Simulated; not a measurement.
Species: Rb2+. Configuration: [Ar] 3d9 4s2 4p6 (not the ground configuration).

Method: scalar-relativistic Kohn-Sham, PBEsol, spin-polarised, spherical densities, finite nucleus; open shells are filled with parallel spins first (spin-orbit coupling, left out, can overturn this in heavy ions); Fermi nuclear charge, rms radius 4.2036 fm; computed with a radial shooting solver on a logarithmic mesh with Libxc functionals.

Energy parts (eV):
part                       energy
total                  -80943.731
kinetic                 82897.661
electron-nucleus      -194033.055
Hartree                 32843.647
exchange-correlation    -2651.984

Orbitals (lengths in bohr, moments of r in powers of bohr; <r^-3> diverges for s and p1/2; r(max) is where P^2 peaks):
1s up: occ. 1; eigenvalue (eV) -15061.43; r(max) 0.02630; <r^4> 0.00001237; <r^2> 0.002190
1s down: occ. 1; eigenvalue (eV) -15061.41; r(max) 0.02630; <r^4> 0.00001237; <r^2> 0.002190
2s up: occ. 1; eigenvalue (eV) -2047.891; r(max) 0.1497; <r^4> 0.002404; <r^2> 0.03733
2s down: occ. 1; eigenvalue (eV) -2046.640; r(max) 0.1496; <r^4> 0.002401; <r^2> 0.03731
2p up: occ. 3; eigenvalue (eV) -1820.304; <r^-3> 1641; r(max) 0.1197; <r^4> 0.001734; <r^2> 0.02945
2p down: occ. 3; eigenvalue (eV) -1819.357; <r^-3> 1643; r(max) 0.1196; <r^4> 0.001731; <r^2> 0.02943
3s up: occ. 1; eigenvalue (eV) -333.1956; r(max) 0.4492; <r^4> 0.1357; <r^2> 0.2943
3s down: occ. 1; eigenvalue (eV) -331.4609; r(max) 0.4494; <r^4> 0.1363; <r^2> 0.2949
3p up: occ. 3; eigenvalue (eV) -260.1039; <r^-3> 255.9; r(max) 0.4439; <r^4> 0.1560; <r^2> 0.3067
3p down: occ. 3; eigenvalue (eV) -258.3755; <r^-3> 254.9; r(max) 0.4442; <r^4> 0.1570; <r^2> 0.3076
3d up: occ. 5; eigenvalue (eV) -139.6512; <r^-3> 32.34; r(max) 0.3877; <r^4> 0.2037; <r^2> 0.3173
3d down: occ. 4; eigenvalue (eV) -137.8058; <r^-3> 32.19; r(max) 0.3884; <r^4> 0.2073; <r^2> 0.3195
4s up: occ. 1; eigenvalue (eV) -53.5968; r(max) 1.215; <r^4> 7.086; <r^2> 2.151
4s down: occ. 1; eigenvalue (eV) -53.3477; r(max) 1.218; <r^4> 7.169; <r^2> 2.164
4p up: occ. 3; eigenvalue (eV) -36.1177; <r^-3> 30.18; r(max) 1.347; <r^4> 12.78; <r^2> 2.824
4p down: occ. 3; eigenvalue (eV) -35.9445; <r^-3> 29.87; r(max) 1.351; <r^4> 12.95; <r^2> 2.843

The highest occupied level is 4p down at -35.944 eV. Summed over all electrons, <r^2> = 26.87 bohr^2, which gives a Langevin (diamagnetic) susceptibility term of -21.3 x 10^-6 cm^3/mol.

The run behind this needed 0.21 s (wall time) on one thread (processor not recorded).
